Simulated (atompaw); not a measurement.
## Building the PAW (atompaw) potential for Mn (Z = 25) (PBE, scalar-relativistic).

```
Element                 : manganese (Mn)
Generator               : atompaw 4.2.0.5
Type                    : PAW
Functional              : PBE
Relativity              : scalar-relativistic
Frozen core             : [Ne]
Valence charge          : 15
Reference configuration : 3s2 3p6 3d5 4s2 4p0
Partial waves           : 3s (bound): rc 0.95 bohr; 4s (bound): rc 1.60 bohr; 3p (bound): rc 1.00 bohr; 4p (bound, empty): rc 1.60 bohr; 3d (bound): rc 1.60 bohr; 3d channel at 1.25 Ry: rc 1.60 bohr
Local potential         : troulliermartins scheme with l = 3 at 0.5 Ry, radius 1.60 bohr
Core correction         : smooth core density matched at 1.30 bohr
Augmentation charge     : sinc compensation charge, radius 1.30 bohr; PAW radius 1.60 bohr; waves and projectors: custom rrkj gramschmidtortho
```

All-electron outer shells of the reference configuration (PBE, scalar-relativistic, ld1.x):

| shell | level (eV) | outermost node (bohr) | outermost maximum (bohr) |
| --- | --- | --- | --- |
| 2s | -743.95 | 0.08 | 0.23 |
| 2p | -630.19 | – | 0.19 |
| 3s | -85.88 | 0.34 | 0.74 |
| 3p | -54.59 | 0.31 | 0.75 |
| 3d | -6.77 | – | 0.76 |
| 4s | -5.11 | 1.05 | 2.51 |
| 4p | -1.37 | 1.16 | 3.43 |

(1) Does this generation succeed?

Results:

(1) No. atompaw 4.2.0.5 stopped with "atompaw: The overlap operator has at least one negative eigenvalue!": the overlap operator built from these waves and projectors is not positive definite.

Cost: the atompaw run behind this lasted 4.8 s of wall time on one thread (processor not recorded).
